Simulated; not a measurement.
Consider the atomization: `C/N=C(\C)[SiH3]` → 3 C• + 9 H• + N• + Si•.

Program: an electronic-structure code. Geometries: PBE0-D4/def2-TZVP. ΔE: electronic, gas phase. CCSD(T)/CBS is the MP2 limit (def2-TZVPP, def2-QZVPP) plus CCSD(T) − MP2 in def2-TZVPP, frozen cores. This one scheme is used for every species, atoms too. DFT in def2-TZVPP. B3LYP here is the variant with VWN-RPA as its local correlation; programs differ in this. Open shells (•) are unrestricted, without spin–orbit coupling. Spin–orbit coupling would lower the free atoms: a little for C, Si.

| level | ΔE (eV) | difference from CCSD(T)/CBS |
| --- | --- | --- |
| PBE-D4 | 54.51 | 1.01 |
| r2SCAN-D4 | 53.54 | 0.04 |
| PBE0-D4 | 53.69 | 0.19 |
| B3LYP-D4 | 53.75 | 0.25 |
| ωB97X-V | 53.76 | 0.26 |
| ωB97M-V | 53.71 | 0.21 |
| B2PLYP | 53.05 | -0.45 |
| PBE | 54.22 | 0.72 |
| r2SCAN | 53.47 | -0.03 |
| PBE0 | 53.44 | -0.06 |
| B3LYP | 53.28 | -0.22 |
| HF/def2-TZVPP | 39.16 | -14.34 |
| MP2/def2-TZVPP | 52.57 | -0.93 |
| SCS-MP2/def2-TZVPP | 52.71 | -0.79 |
| CCSD/def2-TZVPP | 51.45 | -2.05 |
| CCSD(T)/def2-TZVPP | 52.19 | -1.31 |
| HF/def2-QZVPP | 39.23 | -14.27 |
| MP2/def2-QZVPP | 53.35 | -0.15 |
| SCS-MP2/def2-QZVPP | 53.61 | 0.11 |
| HF/CBS(def2) | 39.24 | -14.26 |
| MP2/CBS(def2) | 53.89 | 0.39 |
| CCSD/CBS(def2) | 52.77 | -0.73 |
| CCSD(T)/CBS | 53.50 | 0 |

Largest T1 diagnostic among the species: 0.012.

In def2-TZVPP, CCSD(T) changes the Hartree–Fock value by +13.03 eV (the triples alone add +0.74 eV) and MP2 changes it by +13.42 eV; breaking electron pairs costs correlation energy, which Hartree–Fock lacks. The D4 term adds +0.47 eV with B3LYP and +0.25 eV with PBE0; it sums over pairs of atoms, weighted by their polarisabilities, and B3LYP, whose exchange is more repulsive, gets the larger term.

For atomizations the MP2-based limit and the directly extrapolated one differ by several kJ/mol either way, and by 10 to 25 for some Ge, Se and Sn compounds, so smaller differences from it don't rank the levels.

Wall times of runs on species here (14 atoms): PBE-D4/def2-TZVPP single point, 3.1 s; B3LYP-D4/def2-TZVPP single point, 6 s; r2SCAN-D4/def2-TZVPP single point, 6 s; wB97M-V/def2-TZVPP single point, 14 s; MP2/def2-QZVPP single point, 43 s; CCSD(T)/def2-TZVPP single point, 4.8 min. They ran on 4 threads of Arm Neoverse V1. The hosts were shared, so the times are rough. The program was a development build.
